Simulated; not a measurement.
P IV, configuration [He] 2s1.75 2p6 3s2 4f0.25 (fractional occupations, a model configuration). Calculated with a radial shooting solver on a logarithmic mesh with Libxc functionals: scalar-relativistic Kohn-Sham, exchange-only LDA, spin-polarised, spherical densities, point nucleus; open shells are filled with parallel spins first.

Normalised radial functions P(r) = r R(r), r in bohr:

```
   r/bohr * 2s up, o 3s up, + 4f down (the largest magnitude, 1.41, reaches the edge; | marks zero, & curves that meet)
 0.003821                             +o*
 0.005701                             +o *
 0.008573                             + o  *
  0.01279                             + o   *
  0.01923                             +  o     *
  0.02869                             +   o      *
   0.0428                             +   o        *
  0.06437                             +   o        *
  0.09603                             +  o     *
   0.1444                            *&
   0.2154               *        o    +
    0.324    *                o       +
   0.4833  *                    o     +
    0.721           *                 +  o
    1.084                      *      |+            o
    1.617                            *|  +            o
    2.432                             *     +  o
    3.629                             * o      +
    5.457                             &       +
    8.141                             &   +
    12.14                             &+
```

2s up: eigenvalue -217.57 eV, 1 radial node at r = 0.142 bohr, <r> = 0.518 bohr, 90 % of the charge inside 0.812 bohr. 3s up: eigenvalue -47.194 eV, 2 radial nodes at r = 0.138, 0.644 bohr, <r> = 1.64 bohr, 90 % of the charge inside 2.43 bohr. 4f down (empty): eigenvalue -8.751 eV, 0 radial nodes, <r> = 4.85 bohr, 90 % of the charge inside 7.23 bohr.

The run behind this took 0.14 s of wall time on one thread of Arm Neoverse N1. The host was shared with other jobs, which can slow a run.
